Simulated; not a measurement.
In(H2S)Et3 (C6H17InS), relaxed as a singlet with RKS r2SCAN-D4/def2-SVP, starting from the GFN2-xTB geometry. Force threshold 0.03 eV/Å.

In the def2 sets In takes a core potential; there is no spin–orbit coupling.

Start:

```xyz
25

In    0.135    0.132    0.260
S    -0.951   -1.745   -1.652
H    -1.336   -2.471   -0.608
H    -2.064   -1.021   -1.633
C    -1.994    0.587    0.958
C    -1.982    1.425    2.232
H    -2.531   -0.350    1.148
H    -2.542    1.124    0.175
H    -2.997    1.629    2.584
H    -1.446    0.905    3.029
H    -1.486    2.381    2.060
C     1.164    1.470   -1.263
C     0.385    1.576   -2.569
H     2.164    1.073   -1.452
H     1.284    2.463   -0.823
H     0.880    2.256   -3.266
H     0.304    0.602   -3.055
H    -0.623    1.955   -2.390
C     1.285   -1.502    1.346
C     2.300   -2.167    0.423
H     0.573   -2.241    1.726
H     1.797   -1.074    2.212
H     2.846   -2.960    0.940
H     1.810   -2.608   -0.447
H     3.027   -1.437    0.065
```

**Question.** Estimate the energy that the relaxation releases and the steps that it takes.

**Answer.** 4.0 kcal/mol, in 17 steps; 84 s on 4 threads of Arm Neoverse V2 on a shared host. The force fell under the threshold at step 5, but the optimiser went on and released 0.004 eV more. No frequencies were taken in this run, so the end may be a saddle point.

**Question.** Does the start keep its bonding?

**Answer.** By distances, no bond broke or formed. The bond that changes most is In1–C5, from 2.29 to 2.21 Å (atoms count from 1).

**Question.** Predict the relaxed structure.

**Answer.** 
```xyz
25

In    0.148    0.050    0.258
S    -0.829   -1.851   -1.735
H    -1.231   -2.732   -0.790
H    -2.049   -1.269   -1.790
C    -1.900    0.574    0.901
C    -1.949    1.531    2.094
H    -2.429   -0.365    1.146
H    -2.432    1.015    0.038
H    -2.983    1.775    2.401
H    -1.448    1.107    2.982
H    -1.451    2.490    1.874
C     1.135    1.328   -1.238
C     0.208    1.770   -2.370
H     2.009    0.783   -1.636
H     1.544    2.211   -0.711
H     0.714    2.426   -3.103
H    -0.183    0.909   -2.943
H    -0.668    2.327   -1.993
C     1.284   -1.488    1.350
C     2.330   -2.203    0.495
H     0.567   -2.209    1.783
H     1.767   -0.996    2.214
H     2.892   -2.969    1.060
H     1.879   -2.719   -0.371
H     3.073   -1.499    0.083
```
Bond lengths: 3 × C–In 2.20 to 2.21 Å; 3 × C–C 1.53 Å; 1 × In–S 2.92 Å; 15 × C–H 1.10 to 1.11 Å; 2 × H–S 1.35 Å.
